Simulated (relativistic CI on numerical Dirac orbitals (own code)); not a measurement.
**One change at a time: Db⁵⁹⁺**

Base calculation: Dirac-Coulomb-Breit CI, orbitals from a KLI potential per configuration, model QED, unscaled Slater integrals.

CI space (outside the closed core [Ar] 3d10): 4s2 4p6 4d10, 4s2 4p6 4d9 4f, 4s2 4p5 4d10 4f, 4s 4p6 4d10 4f, 4s2 4p6 4d9 5s, 4s2 4p6 4d9 5p, 4s2 4p6 4d9 5d, 4s2 4p5 4d10 5s, 4s2 4p6 4d9 5f, 4s2 4p5 4d10 5p, 4s2 4p6 4d9 5g, 4s2 4p6 4d9 6s, 4s2 4p5 4d10 5d, 4s 4p6 4d10 5s, 4s2 4p6 4d9 6p, 4s2 4p5 4d10 5f, 4s2 4p6 4d9 6d, 4p6 4d10 4f2, 4p6 4d9 4f3, 4p5 4d10 4f3, 4p6 4d9 4f2 5s, 4p6 4d9 4f2 5p, 4p6 4d9 4f2 5d. Double excitations out of closed p, d and f shells are left out; levels of such configurations are missing from the list, as are those of other unlisted configurations, and high levels can miss mixing partners. These lack a partner that the ground configuration has and come out too high: 4s2 4p5 4d10 5s, 4s2 4p6 4d9 5f, 4s2 4p5 4d10 5p, 4s2 4p6 4d9 5g, 4s2 4p6 4d9 6s.

The lowest level and the first level of each name with at least 55 % of one term (blank where a level has no safe partner in the second run):

```
               Level  Base (eV)  Shift (eV)
   4s2 4p6 4d10 1S_0      0.000       0.000
4s2 4p6 4d9 4f 3P°_0    342.198      -0.401
4s2 4p6 4d9 4f 3P°_1    348.364      -0.404
4s2 4p6 4d9 4f 3F°_3    360.014      -0.351
4s2 4p6 4d9 4f 3H°_6    383.578      -0.414
4s2 4p6 4d9 4f 3F°_4    392.212      -0.340
4s2 4p6 4d9 4f 3G°_5    395.083      -0.412
4s2 4p6 4d9 4f 3D°_1    411.772      -0.379
4s2 4p6 4d9 4f 3H°_4    459.587      -0.413
4s2 4p6 4d9 4f 3G°_3    471.954      -0.407
4s2 4p6 4d9 4f 1P°_1    513.074      -0.275
4s2 4p5 4d10 4f 3D_1    782.571      -0.026
4s2 4p5 4d10 4f 3D_2    791.550      -0.148
4s2 4p5 4d10 4f 3G_5    819.960      -0.284
```

At this charge energies of transitions that change n are usually good to better than 1 %, and those within a shell (Δn = 0) to a few per cent.

One thing was changed in a second run, which moved the levels as shown. Which?
A. only the first 3 configurations
B. Breit term removed
C. one mean potential for all configurations
D. QED terms removed

A. Only the first 3 configurations. With fewer configurations the levels that remain lose their mixing partners.

LS names give the leading component of a level, which can be under half, so a name can repeat, a term be missing and a line seem to break the LS rules.

Of two timed runs behind this, the shorter took 0.27 s of wall time and the longer 3.3 s, on one thread of Arm Neoverse N1 or Arm Neoverse V2. The hosts were shared, so the times are rough.
